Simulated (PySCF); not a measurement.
**Lu(NC)3 at several levels of theory**

Computed with PySCF 2.14.0 (density fitting, no spin-orbit coupling) at the geometry relaxed with BP86:

```xyz
7
Lu(NC)3 (singlet in the valence; each metal's 4f electrons, 14 of them, lie in its core potential, out of spins and levels)
Lu    0.0000    0.0000    0.0000
N     2.1499    0.0000    0.0000
C     3.3502    0.0000    0.0000
N    -1.0749    1.8619    0.0000
C    -1.6751    2.9014    0.0000
N    -1.0750   -1.8619    0.0000
C    -1.6751   -2.9014    0.0000
```

```
level                                                 basis    state  HOMO (eV)  gap (eV)  charge on Lu1 (e)  population of f-type functions on Lu1 (polarisation alone where 4f lies in the core)  dipole about the centre of mass (D)  largest force component (eV/Å)
 BP86     Lu lcecp-1-SVP with ECP60, N def2-SVP, C def2-SVP  singlet      -7.41      3.17               1.13                                                                                  0.05                                 0.00                            0.01
 BP86  Lu lcecp-1-TZVP with ECP60, N def2-TZVP, C def2-TZVP  singlet      -7.59      3.34               1.72                                                                                  0.04                                 0.00                            0.93
```

In the lcecp rows the 4f levels are missing from HOMO and gap, and the state counts the valence alone.

Charges are Mulliken's, which hang on the basis. The relaxation used the grid (50, 194), these runs (75, 302) or, all-electron (x2c bases, spin-free X2C Hamiltonian), (99, 590).

Task: Order these levels, in the first row's basis, by the HOMO–LUMO gap they give here, smallest first.
A. revPBE
B. CAM-B3LYP
C. TPSS
D. HF

Result: A (3.02 eV), C (3.42 eV), B (7.74 eV), D (12.38 eV).

Task: And their other results?

Result: 
| level | state | HOMO (eV) | gap (eV) | charge on Lu1 (e) | population of f-type functions on Lu1 (polarisation alone where 4f lies in the core) | dipole about the centre of mass (D) | largest force component (eV/Å) |
| --- | --- | --- | --- | --- | --- | --- | --- |
| HF | singlet | -12.95 | 12.38 | 1.68 | 0.06 | 0.00 | 4.03 |
| revPBE | singlet | -7.24 | 3.02 | 1.16 | 0.05 | 0.00 | 0.20 |
| CAM-B3LYP | singlet | -10.42 | 7.74 | 1.24 | 0.05 | 0.00 | 1.87 |
| TPSS | singlet | -7.48 | 3.42 | 1.24 | 0.05 | 0.00 | 0.39 |

In the first row's basis the gap widens with exact exchange: 3.0 to 3.4 eV for revPBE, BP86, TPSS (none); 7.7 to 12.4 eV for CAM-B3LYP, Hartree–Fock (rising or full at long range).

An lcecp potential fixes the number of 4f electrons, so in runs with it no electron can move into or out of that shell.

Run times: 6 timed runs behind this (inputs of 7 atoms) needed 3.7 to 23 s of wall time each (median 10 s), on 2 threads of Intel Xeon Platinum 8375C (Ice Lake). The hosts were shared with other jobs.
